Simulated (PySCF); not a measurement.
PySCF input (TPSSh/def2-TZVPD):

```python
from pyscf import gto, scf, dft

mol = gto.M(
    atom='''
    Si    0.11136034   -0.08220749    1.48821560
    I     1.08590198    1.75680104   -0.18246921
    I    -1.11531792   -1.73508585   -0.21064434
    ''',
    basis='def2-tzvpd',
    ecp='def2-tzvp',
    charge=-1,
    spin=1,
    verbose=4,
)

mf = dft.UKS(mol, xc='tpssh').density_fit(auxbasis='def2-universal-jkfit')
mf.grids.level = 3
mf.conv_tol = 1e-9
mf.max_cycle = 100
mf.max_memory = 1500
mf.kernel()
if not mf.converged:
    mf = mf.newton()
    mf.kernel(mf.make_rdm1())
for _ in range(2):
    mo, _, stable, _ = mf.stability(return_status=True)
    if stable:
        break
    mf.kernel(mf.make_rdm1(mo, mf.mo_occ))
mf.analyze()
```

Output:

```
ECP def2-tzvp not found for  Si
PySCF version 2.14.0

[INPUT] verbose = 4
[INPUT] num. atoms = 3
[INPUT] num. electrons = 65
[INPUT] charge = -1
[INPUT] spin (= nelec alpha-beta = 2S) = 1
[INPUT] symmetry False subgroup None
[INPUT] Mole.unit = angstrom
[INPUT] Symbol           X                Y                Z      unit          X                Y                Z       unit  Magmom
[INPUT]  1 Si     0.111360340000  -0.082207490000   1.488215600000 AA    0.210440543738  -0.155349641488   2.812319898305 Bohr   0.0
[INPUT]  2 I      1.085901980000   1.756801040000  -0.182469210000 AA    2.052057340323   3.319872820951  -0.344816833066 Bohr   0.0
[INPUT]  3 I     -1.115317920000  -1.735085850000  -0.210644340000 AA   -2.107645410620  -3.278837059108  -0.398060112290 Bohr   0.0

nuclear repulsion = 218.916618423293
number of shells = 53
number of NR pGTOs = 277
number of NR cGTOs = 161
basis = def2-tzvpd
ecp = def2-tzvp

******** <class 'pyscf.df.df_jk.DFUKS'> ********
method = DFUKS
initial guess = minao
damping factor = 0
level_shift factor = 0
DIIS = <class 'pyscf.scf.diis.CDIIS'>
diis_start_cycle = 1
diis_space = 8
diis_damp = 0
SCF conv_tol = 1e-09
SCF conv_tol_grad = None
SCF max_cycles = 100
direct_scf = False
number electrons alpha = 33  beta = 32
XC library pyscf.dft.libxc version 7.1.2
    S. Lehtola, C. Steigemann, M. J. T. Oliveira, and M. A. L. Marques,  SoftwareX 7, 1–5 (2018)
XC functionals = tpssh
    V. N. Staroverov, G. E. Scuseria, J. Tao, and J. P. Perdew,  J. Chem. Phys. 119, 12129 (2003)
radial grids:
    Treutler-Ahlrichs [JCP 102, 346 (1995); DOI:10.1063/1.469408] (M4) radial grids

becke partition: Becke, JCP 88, 2547 (1988); DOI:10.1063/1.454033
pruning grids: <function nwchem_prune>
grids dens level: 3
symmetrized grids: False
atomic radii adjust function: <function treutler_atomic_radii_adjust>
small_rho_cutoff = 0
Set gradient conv threshold to 3.16228e-05
tot grids = 63096
******** <class 'pyscf.df.df.DF'> ********
auxbasis = def2-universal-jkfit
init E= -800.169525745601

WARN: alpha nocc = 33  HOMO -0.734713942922149 >= LUMO -0.734443695738635

  beta  nocc = 32  HOMO = -0.962845947475657  LUMO = -0.734713942922153

WARN: HOMO -0.734713942922149 >= LUMO -0.734713942922153
[...]
  beta  nocc = 32  HOMO = -0.0691424514393017  LUMO = 0.0777664602990569
  HOMO = -0.00233005198355  LUMO = 0.0777664602991  gap/eV = 2.17954
Extra cycle  E= -884.868496329549  delta_E= 1.39e-10  |g|= 2.18e-05  |ddm|= 4.89e-05
converged SCF energy = -884.868496329549  <S^2> = 0.75962941  2S+1 = 2.0096063
uhf_internal: lowest eigs of H = [0.11548218 0.13952568 0.21121569]
<class 'pyscf.df.df_jk.DFUKS'> wavefunction is stable in the internal stability analysis
**** SCF Summaries ****
Total Energy =                        -884.868496329549203
Nuclear Repulsion Energy =             218.916618423293471
One-electron Energy =                -1885.920347377389362
Two-electron Energy =                  782.135232624546688
Two-electron Coulomb Energy =          847.478533876754227
DFT Exchange-Correlation Energy =      -65.343301252207510
HOMO-LUMO gap [eV] =                     2.179537114577570
**** MO energy ****
                             alpha | beta                alpha | beta
MO #1   energy= -65.8512461670115  | -65.8481775356355  occ= 1 | 1
MO #2   energy= -6.5820612408276   | -6.58189195133403  occ= 1 | 1
MO #3   energy= -6.58204856986982  | -6.58187927800453  occ= 1 | 1
MO #4   energy= -5.07448120291993  | -5.07156929756967  occ= 1 | 1
MO #5   energy= -4.61497130707648  | -4.61491374274166  occ= 1 | 1
MO #6   energy= -4.61495851961494  | -4.61490094502527  occ= 1 | 1
MO #7   energy= -4.61002989979849  | -4.6099196271587   occ= 1 | 1
MO #8   energy= -4.61001758110951  | -4.60990772508462  occ= 1 | 1
MO #9   energy= -4.60996255538085  | -4.60963778225882  occ= 1 | 1
MO #10  energy= -4.60995065616491  | -4.6096254767391   occ= 1 | 1
MO #11  energy= -3.42250085220363  | -3.42089220300677  occ= 1 | 1
MO #12  energy= -3.42172211459562  | -3.4196570249268   occ= 1 | 1
MO #13  energy= -3.42105235897368  | -3.41181538503988  occ= 1 | 1
MO #14  energy= -1.68853043587984  | -1.68844146899351  occ= 1 | 1
MO #15  energy= -1.68851412206967  | -1.68842568045474  occ= 1 | 1
MO #16  energy= -1.68693679219549  | -1.6868710328133   occ= 1 | 1
MO #17  energy= -1.68692464704519  | -1.68685396970962  occ= 1 | 1
MO #18  energy= -1.68688573964197  | -1.68659203092027  occ= 1 | 1
MO #19  energy= -1.68686886903369  | -1.68658021899301  occ= 1 | 1
MO #20  energy= -1.68266965738805  | -1.68235427339457  occ= 1 | 1
MO #21  energy= -1.68266443821182  | -1.68234750812962  occ= 1 | 1
MO #22  energy= -1.68265726526225  | -1.68234140728043  occ= 1 | 1
MO #23  energy= -1.6826531065696   | -1.68233671973839  occ= 1 | 1
MO #24  energy= -0.500276285692015 | -0.498183934790079 occ= 1 | 1
MO #25  energy= -0.488638260370588 | -0.487476536584707 occ= 1 | 1
MO #26  energy= -0.277300112374562 | -0.253251344680742 occ= 1 | 1
MO #27  energy= -0.143144050792078 | -0.141141353376785 occ= 1 | 1
MO #28  energy= -0.118797608543896 | -0.116279393804783 occ= 1 | 1
MO #29  energy= -0.114637244428013 | -0.104687432459909 occ= 1 | 1
MO #30  energy= -0.0956393343996698 | -0.0919610764736648 occ= 1 | 1
MO #31  energy= -0.0853640833693984 | -0.0850145735868459 occ= 1 | 1
MO #32  energy= -0.0772230998553586 | -0.0691424514393017 occ= 1 | 1
MO #33  energy= -0.00233005198354563 | 0.0777664602990569 occ= 1 | 0
MO #34  energy= 0.0863515547975004 | 0.0931250971627734 occ= 0 | 0
MO #35  energy= 0.0963918389971057 | 0.0991068122588868 occ= 0 | 0
MO #36  energy= 0.115953846855458  | 0.11860179497669   occ= 0 | 0
MO #37  energy= 0.1223184021254    | 0.125680185113705  occ= 0 | 0
MO #38  energy= 0.128498364282805  | 0.13109946805097   occ= 0 | 0
MO #39  energy= 0.130965669128259  | 0.131515701763238  occ= 0 | 0
MO #40  energy= 0.134686682636514  | 0.135194464455062  occ= 0 | 0
MO #41  energy= 0.13739175729225   | 0.137908493760354  occ= 0 | 0
MO #42  energy= 0.157566473514378  | 0.163292339068592  occ= 0 | 0
MO #43  energy= 0.196510313885249  | 0.198778378594581  occ= 0 | 0
MO #44  energy= 0.203182498633512  | 0.208930983962406  occ= 0 | 0
MO #45  energy= 0.209944140266986  | 0.210746373797483  occ= 0 | 0
MO #46  energy= 0.214267009074117  | 0.2173365892321    occ= 0 | 0
MO #47  energy= 0.218972982455691  | 0.227075679361918  occ= 0 | 0
MO #48  energy= 0.241758824255658  | 0.242483748913383  occ= 0 | 0
MO #49  energy= 0.244066675772242  | 0.245723183326935  occ= 0 | 0
MO #50  energy= 0.244137921309576  | 0.254064415240416  occ= 0 | 0
MO #51  energy= 0.25283518794122   | 0.255276326915013  occ= 0 | 0
MO #52  energy= 0.254557207866602  | 0.261274711065792  occ= 0 | 0
MO #53  energy= 0.258226932256796  | 0.264413458528149  occ= 0 | 0
MO #54  energy= 0.276339695801781  | 0.27846123321838   occ= 0 | 0
MO #55  energy= 0.277990095695811  | 0.283371853803007  occ= 0 | 0
MO #56  energy= 0.286653807811452  | 0.287653371712984  occ= 0 | 0
MO #57  energy= 0.292138691622235  | 0.292229719776988  occ= 0 | 0
MO #58  energy= 0.30291385040984   | 0.308623076677351  occ= 0 | 0
MO #59  energy= 0.313493259867766  | 0.315418735507298  occ= 0 | 0
MO #60  energy= 0.380768042478574  | 0.387711917771338  occ= 0 | 0
MO #61  energy= 0.403705241310628  | 0.406929302839297  occ= 0 | 0
MO #62  energy= 0.415597918855417  | 0.418190670589504  occ= 0 | 0
MO #63  energy= 0.420090432205132  | 0.424879858523319  occ= 0 | 0
MO #64  energy= 0.421890630584943  | 0.43423043893286   occ= 0 | 0
MO #65  energy= 0.425632001937791  | 0.443248182655705  occ= 0 | 0
MO #66  energy= 0.430999865968807  | 0.444885110314998  occ= 0 | 0
MO #67  energy= 0.44323318504632   | 0.44964088347042   occ= 0 | 0
MO #68  energy= 0.459319989903605  | 0.459339866301842  occ= 0 | 0
MO #69  energy= 0.470637403423701  | 0.484305472295311  occ= 0 | 0
MO #70  energy= 0.480479314755782  | 0.488674401152922  occ= 0 | 0
MO #71  energy= 0.496017045244975  | 0.498931271384403  occ= 0 | 0
MO #72  energy= 0.499111930638929  | 0.504438553288524  occ= 0 | 0
MO #73  energy= 0.503623541997734  | 0.505135827129473  occ= 0 | 0
MO #74  energy= 0.51439847155892   | 0.515492404446518  occ= 0 | 0
MO #75  energy= 0.531087933636044  | 0.531905928213872  occ= 0 | 0
MO #76  energy= 0.544353192942872  | 0.54863396729231   occ= 0 | 0
MO #77  energy= 0.545900955558292  | 0.558607423186773  occ= 0 | 0
MO #78  energy= 0.549384197502526  | 0.566387319219198  occ= 0 | 0
MO #79  energy= 0.567986834045294  | 0.571795257592564  occ= 0 | 0
MO #80  energy= 0.582064774462884  | 0.593449968172815  occ= 0 | 0
MO #81  energy= 0.585163551215516  | 0.599250855642763  occ= 0 | 0
MO #82  energy= 0.621696782884858  | 0.624150280927609  occ= 0 | 0
MO #83  energy= 0.651914262895215  | 0.654682115988286  occ= 0 | 0
MO #84  energy= 0.658883655113538  | 0.6686630502999    occ= 0 | 0
MO #85  energy= 0.871535291918398  | 0.874877955459458  occ= 0 | 0
MO #86  energy= 0.895390499883857  | 0.903378619160066  occ= 0 | 0
MO #87  energy= 0.953011871749738  | 0.954683521943624  occ= 0 | 0
MO #88  energy= 0.972000077543686  | 0.978584578073627  occ= 0 | 0
MO #89  energy= 0.979758434435635  | 0.986132943463617  occ= 0 | 0
MO #90  energy= 0.992549804167297  | 0.996482571810412  occ= 0 | 0
MO #91  energy= 0.998313460487144  | 1.00883234003276   occ= 0 | 0
MO #92  energy= 1.02272833222739   | 1.02504942059238   occ= 0 | 0
MO #93  energy= 1.02817158595141   | 1.03047907972909   occ= 0 | 0
MO #94  energy= 1.02994139667568   | 1.03188719967115   occ= 0 | 0
MO #95  energy= 1.03006023322921   | 1.03193343139781   occ= 0 | 0
MO #96  energy= 1.03022592264427   | 1.03197833662497   occ= 0 | 0
MO #97  energy= 1.03905517658936   | 1.04083518197745   occ= 0 | 0
MO #98  energy= 1.05792965578305   | 1.05966170333284   occ= 0 | 0
MO #99  energy= 1.07546888579018   | 1.08253261196626   occ= 0 | 0
MO #100 energy= 1.10368434793056   | 1.11422093168554   occ= 0 | 0
MO #101 energy= 1.1962112604217    | 1.21782060556314   occ= 0 | 0
MO #102 energy= 1.19816631595907   | 1.22081406423641   occ= 0 | 0
MO #103 energy= 1.22015022266466   | 1.24143150080602   occ= 0 | 0
MO #104 energy= 1.23745541116712   | 1.252508096144     occ= 0 | 0
[...]
```
